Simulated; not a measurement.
Species: Cm11+. Configuration: [Hg] 5f3 6p2.

Calculated with a radial shooting solver on a logarithmic mesh with Libxc functionals: Dirac Kohn-Sham, relativistic LDA (MacDonald-Vosko exchange, VWN5 correlation), spin-unpolarised, spherical densities, finite nucleus; open shells fill j = l - 1/2 first; Fermi nuclear charge, rms radius 5.8153 fm.

Energy parts (eV):
total: -849385.25
kinetic: 1058880.38
electron-nucleus: -2196809.08
Hartree: 299857.88
exchange-correlation: -11314.44

Orbitals (lengths in bohr, moments of r in powers of bohr; <r^-3> diverges for s and p1/2; r(90%) holds 90 % of the orbital's charge):
\begin{tabular}{lrrrrr}
orbital & occ. & eigenvalue (eV) & <1/r> & r(90%) & <r^-3> \\ \hline
1s1/2 & 2 & -127503.6 & 131.6 & 0.0240 & - \\
2s1/2 & 2 & -24373.37 & 33.60 & 0.0844 & - \\
2p1/2 & 2 & -23579.32 & 33.59 & 0.0728 & - \\
2p3/2 & 4 & -18918.56 & 23.86 & 0.0870 & 40830 \\
3s1/2 & 2 & -6376.144 & 12.19 & 0.205 & - \\
3p1/2 & 2 & -6007.117 & 12.10 & 0.197 & - \\
3p3/2 & 4 & -4919.619 & 9.519 & 0.223 & 10330 \\
3d3/2 & 4 & -4332.779 & 9.431 & 0.199 & 1852 \\
3d5/2 & 6 & -4116.061 & 8.931 & 0.206 & 1391 \\
4s1/2 & 2 & -1795.963 & 5.239 & 0.429 & - \\
4p1/2 & 2 & -1625.943 & 5.134 & 0.431 & - \\
4p3/2 & 4 & -1335.488 & 4.242 & 0.483 & 2795 \\
4d3/2 & 4 & -1064.063 & 4.072 & 0.487 & 475.4 \\
4d5/2 & 6 & -1011.049 & 3.895 & 0.502 & 346.8 \\
4f5/2 & 6 & -651.9919 & 3.650 & 0.501 & 88.34 \\
4f7/2 & 8 & -637.5843 & 3.584 & 0.508 & 82.22 \\
5s1/2 & 2 & -541.5935 & 2.374 & 0.863 & - \\
5p1/2 & 2 & -472.5616 & 2.268 & 0.898 & - \\
5p3/2 & 4 & -398.3685 & 1.936 & 1.00 & 714.6 \\
5d3/2 & 4 & -295.5630 & 1.736 & 1.11 & 105.2 \\
5d5/2 & 6 & -284.0061 & 1.671 & 1.15 & 76.06 \\
5f5/2 & 3 & -167.9448 & 1.311 & 1.46 & 12.97 \\
5f7/2 & 0 & -165.8915 & 1.291 & 1.48 & 12.02 \\
6s1/2 & 2 & -208.1044 & 1.115 & 1.70 & - \\
6p1/2 & 2 & -183.5788 & 1.041 & 1.81 & - \\
6p3/2 & 0 & -164.8114 & 0.9247 & 1.99 & 185.1 \\
6d3/2 & 0 & -129.6828 & 0.8063 & 2.28 & 26.08 \\
6d5/2 & 0 & -126.7922 & 0.7867 & 2.33 & 19.29 \\
7s1/2 & 0 & -109.6117 & 0.6318 & 2.94 & - \\
\end{tabular}

The highest occupied level is 5f5/2 at -167.94 eV. For comparison, the ionisation energy in NIST's Atomic Spectra Database is 190 eV (theoretical). In exact Kohn-Sham theory the highest level is minus the ionisation energy, but local and semilocal functionals leave it too shallow, through self-interaction and a potential that decays too fast; potentials with the right tail come closer. The electron density at the nucleus is 8.511e+06 e/bohr^3.

Beside tabulated values, note that spin-unpolarised runs miss the spin-polarisation part of the exchange energy of open shells.

Cost: the calculation behind this took 0.2 s of wall time on one thread (processor not recorded).
